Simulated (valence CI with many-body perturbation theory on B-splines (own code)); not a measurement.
**Mc50+ in three bases**

Computed by valence CI with perturbative core correlation (CI+MBPT): five valence electrons over a frozen Dirac-Fock core [Kr] 4d10 4f14, a basis of 9 s, 9 p, 8 d, 6 f, 3 g, 1 h functions for each j, with the one-electron correlation potential Σ1, the two-electron term Σ2, the three-electron term Σ3, Breit, model QED; selected CI, second order for the rest, scaled by the run's own slope (own B-spline code, finite nucleus).

No measured spectrum was set against this ion. As an estimate, large intervals hold to a few tenths of a per cent, small ones and those within an open d or f shell to about a per cent. The list stops below the first excitations out of the core. The start configuration was taken from a lighter ion of the sequence.

The reference run has the lowest level (5s^2 5p1/2^2 5p3/2) J=3/2 and an ionisation energy of 2198.70 eV. Its largest variational space holds 20000 state functions.

Levels are named by their leading jj configuration (3d3/2^4 stands for four electrons in 3d with j = 3/2), which in mixed levels can hold well under half, so a name can repeat and another be missing.

Changed runs:
A. basis 6 s, 6 p, 5 d, 3 f, 1 g
B. basis 5 s, 5 p, 4 d, 2 f

Excitation energies of the reference run in cm⁻¹, and shifts in cm⁻¹:

```tsv
Level	Reference	A	B
(5s^2 5p1/2^2 5d3/2) J=3/2	1452050	+92	+540
(5s^2 5p1/2^2 5d5/2) J=5/2	1928770	+121	+749
(5s^2 5p1/2 5p3/2^2) J=3/2	2560500	-286	-641
(5s^2 5p1/2 5p3/2^2) J=5/2	2595970	-163	-190
(5s^2 5p1/2 5p3/2^2) J=1/2	2648390	-77	+125
Ionisation energy (eV)	2198.70	-0.07	-0.18
```

Cost: 3 timed runs behind this took 67 to 97 s of wall time each, on one thread of Arm Neoverse V1. The hosts were shared with other jobs.
